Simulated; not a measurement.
Valence configurations of the fermium ion Fm+ (all share [Rn]). Method: scalar-relativistic Kohn-Sham, PBE, spin-polarised, spherical densities, finite nucleus; open shells are filled with parallel spins first (spin-orbit coupling, left out, can overturn this in heavy ions); Fermi nuclear charge, rms radius 5.89 fm (estimated from 0.836 A^(1/3) + 0.57 fm); computed with a radial shooting solver on a logarithmic mesh with Libxc functionals. Energies are relative to 5f12 7s1; eigenvalues in eV for spin up.

valence               E (eV)  moment (Bohr magnetons)    e(5f)    e(6d)   e(7p)    e(7s)
5f12 7s1               0.000                        3  -12.349        -       -   -9.913
5f12 6d1               3.366                        3  -11.455   -6.040       -        -
5f12 7p1               4.533                        3  -14.121        -  -6.351        -
5f11 7s1 7p1           8.459                        5  -20.247        -  -7.184  -12.590
5f11 6d1 7p1          10.995                        5  -18.911   -9.333  -6.792        -
5f10 6d1 7s1 7p1      18.048                        7  -25.268  -11.681  -7.532  -13.484
5f11 6d1 7s1           5.881                        5  -17.213   -8.156       -  -11.011
5f13                   0.274                        1   -6.931        -       -        -
5f11 7s2               3.966                        3  -18.597        -       -  -11.118
5f10.5 6d0.5 7s1 7p1  12.927                        6  -22.755  -10.915  -7.371  -13.061

NIST lists [Rn] 5f12 7s1 as the ground configuration; this level of theory agrees among the configurations tried. The energies are those of spherical high-spin densities, not of single terms.

Run times: 10 timed runs behind this needed 0.4 to 0.48 s of wall time each (median 0.45 s), on one thread (processor not recorded).
